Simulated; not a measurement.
Results of a calculation; reference values are marked as such.
Polarisability of neutral berkelium, [Rn] 5f9 7s2, at imaginary frequency. Code: a radial shooting solver on a logarithmic mesh with Libxc functionals. Model: scalar-relativistic Kohn-Sham, LB94 model potential, spin-polarised, spherical densities, finite nucleus; open shells are filled with parallel spins first (spin-orbit coupling, left out, can overturn this in heavy ions); Fermi nuclear charge, rms radius 5.82 fm (estimated from 0.836 A^(1/3) + 0.57 fm). Response by self-consistent Sternheimer equations with the Hartree and adiabatic LDA kernel, the relativistic mass of each level held fixed and spin-orbit coupling left out.

| w (hartree) | alpha1(iw) (bohr^3) |
|---|---|
| 0.00266 | 91.95 |
| 0.0143 | 91.31 |
| 0.0360 | 87.88 |
| 0.0697 | 78.56 |
| 0.118 | 62.61 |
| 0.186 | 44.36 |
| 0.280 | 29.15 |
| 0.413 | 18.76 |
| 0.605 | 12.23 |
| 0.892 | 8.031 |
| 1.35 | 5.102 |
| 2.12 | 2.961 |
| 3.59 | 1.466 |
| 6.94 | 0.5484 |
| 17.5 | 0.1208 |

Static values: alpha1 = 91.98 bohr^3 (13.63 angstrom^3; uncoupled 167.5). C6 = 1217, triple-dipole C9 = 77860 atomic units. One-pole (London) frequency 4 C6 / (3 alpha1^2) = 0.192 hartree, against 0.259 for minus the highest occupied eigenvalue. Recommended static value: 125 bohr^3 (Schwerdtfeger and Nagle, 2023 table).

Run time: the calculation behind this needed 3.1 s of wall time on one thread (processor not recorded).
